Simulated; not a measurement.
Results of a calculation; reference values are marked as such.
Mt I, configuration [Rn] 5f14 6d7 7s2 (a chosen configuration; the ground configuration is not known).

Level of theory: scalar-relativistic Kohn-Sham, RPBE, spin-polarised, spherical densities, finite nucleus; open shells are filled with parallel spins first (spin-orbit coupling, left out, can overturn this in heavy ions); Fermi nuclear charge, rms radius 6.02 fm (estimated from 0.836 A^(1/3) + 0.57 fm) (a radial shooting solver on a logarithmic mesh with Libxc functionals).

Energy parts (hartree):
total: -43590.5559
kinetic: 56382.1446
electron-nucleus: -114998.8543
Hartree: 15675.0859
exchange-correlation: -648.9322

Orbitals (lengths in bohr, moments of r in powers of bohr; <r^-3> diverges for s and p1/2; r(90%) holds 90 % of the orbital's charge):
orbital,occ.,eigenvalue (hartree),<r^2>,<r^-3>,r(90%)
1s up,1,-6558.832,0.0001548,-,0.0196
1s down,1,-6558.832,0.0001548,-,0.0196
2s up,1,-1317.265,0.002259,-,0.0685
2s down,1,-1317.262,0.002259,-,0.0685
2p up,3,-1008.898,0.002286,101800,0.0708
2p down,3,-1008.895,0.002286,101800,0.0708
3s up,1,-350.1369,0.01464,-,0.167
3s down,1,-350.1358,0.01464,-,0.167
3p up,3,-267.5050,0.01721,26470,0.182
3p down,3,-267.5039,0.01721,26470,0.182
3d up,5,-214.3203,0.01464,2420,0.173
3d down,5,-214.3182,0.01464,2420,0.173
4s up,1,-98.23783,0.06554,-,0.344
4s down,1,-98.23535,0.06554,-,0.344
4p up,3,-71.46521,0.08170,7587,0.386
4p down,3,-71.46304,0.08170,7587,0.386
4d up,5,-51.20819,0.08811,651.5,0.408
4d down,5,-51.20555,0.08811,651.5,0.408
4f up,7,-31.96751,0.08038,152.6,0.402
4f down,7,-31.96497,0.08038,152.6,0.402
5s up,1,-24.58104,0.2561,-,0.673
5s down,1,-24.57487,0.2561,-,0.673
5p up,3,-15.75935,0.3405,2112,0.780
5p down,3,-15.75419,0.3405,2112,0.780
5d up,5,-8.49573,0.4427,158.0,0.902
5d down,5,-8.49100,0.4424,158.0,0.901
5f up,7,-1.83762,0.7073,25.21,1.18
5f down,7,-1.82670,0.7010,25.34,1.18
6s up,1,-4.12084,1.117,-,1.41
6s down,1,-4.09678,1.109,-,1.41
6p up,3,-1.87702,1.788,382.2,1.81
6p down,3,-1.82889,1.770,389.6,1.80
6d up,5,-0.24040,4.558,13.91,3.03
6d down,2,-0.17945,4.910,13.60,3.17
7s up,1,-0.31427,8.011,-,3.90
7s down,1,-0.26787,8.661,-,4.09

The highest occupied level is 6d down at -4.883 eV. The electron density at the nucleus is 3.078e+07 e/bohr^3 (large components only).

The calculation behind this needed 0.4 s of wall time on one thread (processor not recorded).
